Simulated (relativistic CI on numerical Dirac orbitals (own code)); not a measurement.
Method of calculation: Dirac-Coulomb-Breit CI, KLI orbitals optimised for each configuration, model QED (radiative potential, 1s self-energy scaled to tabulated hydrogen-like ionisation energies), unscaled Slater integrals (own radial code, finite nucleus).

The strongest absorption lines from the ground level of an ion, among the configurations computed and to levels below about 630 eV (vacuum wavelength in Å, gf): 23.633 (6.7), 23.639 (1.4), 23.779 (2.5), 23.958 (2.6), 24.028 (3.4), 24.271 (0.94), 28.415 (0.48), 29.275 (0.34).

Task: Which ion is it?
A. Bh LXVII
B. Bh LXIX
C. Nh LXXIII
D. Md LXI

Result: A. Bh LXVII has 41 electrons and the ground level 4s2.4p6.4d5 2D_5/2; the strongest line goes to 4s2.4p6.4d4.4f 2D°_5/2. The pattern of lines fixes the number of electrons, and along that sequence the line energies rise steadily with the charge (about as its square where n changes within one kind of shell, about linearly where n is kept but much faster in heavy ions where fine structure, which grows about as Z⁴, sets the gap, and irregularly where shells cross), which fixes Z. Configurations outside the model, such as inner-shell arrays, can give stronger lines. At this charge energies of transitions that change n are usually good to better than 1 %, and those within a shell (Δn = 0) to a few per cent.

LS names give the leading component of a level, which can be under half, so a name can repeat, a term be missing and a line seem to break the LS rules.

The calculation behind this took 1.6 s (wall time) on one thread of AMD EPYC 7R43 (Zen 3). The host was shared with other jobs.
